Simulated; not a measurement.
Ionisation of the lawrencium ion Lr2+, [Rn] 5f14 7s1, to [Rn] 5f14 as the strength of local exchange is varied. Calculated with a radial shooting solver on a logarithmic mesh with Libxc functionals: Dirac Kohn-Sham, Slater X-alpha exchange (alpha = 2/3 is LDA exchange), no correlation, spin-unpolarised, spherical densities, finite nucleus; Fermi nuclear charge, rms radius 5.95 fm (estimated from 0.836 A^(1/3) + 0.57 fm).

[
 {"alpha": "0.667", "E(Lr2+) (hartree)": "-37696.7650", "exchange (hartree)": "-564.7192", "IE (eV)": "21.066", "-e of the level emptied (eV)": "17.516 (7s1/2)", "<r> of it (bohr)": "3.009"},
 {"alpha": "0.718", "E(Lr2+) (hartree)": "-37739.9705", "exchange (hartree)": "-608.6352", "IE (eV)": "21.452", "-e of the level emptied (eV)": "17.908 (7s1/2)", "<r> of it (bohr)": "2.981"},
 {"alpha": "0.722", "E(Lr2+) (hartree)": "-37743.3614", "exchange (hartree)": "-612.0840", "IE (eV)": "21.483", "-e of the level emptied (eV)": "17.939 (7s1/2)", "<r> of it (bohr)": "2.979"},
 {"alpha": "0.822", "E(Lr2+) (hartree)": "-37828.2381", "exchange (hartree)": "-698.5120", "IE (eV)": "22.250", "-e of the level emptied (eV)": "18.720 (7s1/2)", "<r> of it (bohr)": "2.927"},
 {"alpha": "0.95", "E(Lr2+) (hartree)": "-37937.1733", "exchange (hartree)": "-809.7231", "IE (eV)": "23.251", "-e of the level emptied (eV)": "19.743 (7s1/2)", "<r> of it (bohr)": "2.862"}
]

NIST Atomic Spectra Database: 21.80 eV (theoretical). The Delta-SCF value meets it near alpha = 0.76. Spin polarisation and multiplet splitting are left out, so open shells lie too high by an amount that depends on their filling.

Beside tabulated values, note that spin-unpolarised runs miss the spin-polarisation part of the exchange energy of open shells.

Run times: 10 timed runs behind this needed 0.2 to 0.21 s of wall time each (median 0.21 s), on one thread (processor not recorded).
